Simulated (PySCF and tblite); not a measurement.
The numbers below are computed, except where a source is named.
2 E/Z isomers of C₄H₈O₂S, numbered alike:

```csv
isomer,SMILES,descriptors (one enantiomer)
A,[CH3:1][O:2]/[CH:3]=[CH:4]\[S@:5]([CH3:6])=[O:7],"5S, 3=4 Z"
B,[CH3:1][O:2]/[CH:3]=[CH:4]/[S@:5]([CH3:6])=[O:7],"5S, 3=4 E"
```

Each isomer is a Boltzmann average at 298.15 K over at most 6 conformers: GFN2-xTB geometries, energies B3LYP/def2-SVP (IEF-PCM, methanol) (D3(BJ) added where defined), GIAO shieldings WP04/pcSseg-1 (IEF-PCM, methanol), GFN2-xTB thermal terms. Programs: PySCF with density fitting and tblite.

**Question.** What shifts does each isomer give (ppm)?

**Answer.** 
A: ¹H (against TMS): 6.57 (H3, 1H), 5.39 (H4, 1H), 3.89 (H1, 3H), 2.62 (H6, 3H). ¹³C (against TMS): 158.3 (C3), 128.5 (C4), 63.4 (C1), 50.3 (C6).

B: ¹H (against TMS): 6.71 (H3, 1H), 5.22 (H4, 1H), 3.88 (H1, 3H), 2.55 (H6, 3H). ¹³C (against TMS): 159.0 (C3), 117.7 (C4), 60.9 (C1), 54.1 (C6).

**Question.** Which carbons tell the isomers apart best?

**Answer.** C4: 128.5 in A, 117.7 in B; C6: 50.3 in A, 54.1 in B; C1: 63.4 in A, 60.9 in B ppm.

Shifts are unscaled: against experiment ¹³C can be off by 15 ppm or more and ¹H by 0.8 ppm. The minima are those of GFN2-xTB; planar forms about aryl–S or allylic bonds may be saddles in DFT.

Cost: the run behind this (15 atoms in its input) took 5 min of wall time on one thread of Arm Neoverse V2, with a peak memory of 0.92 GiB. The host was shared with other jobs, which can slow a run.
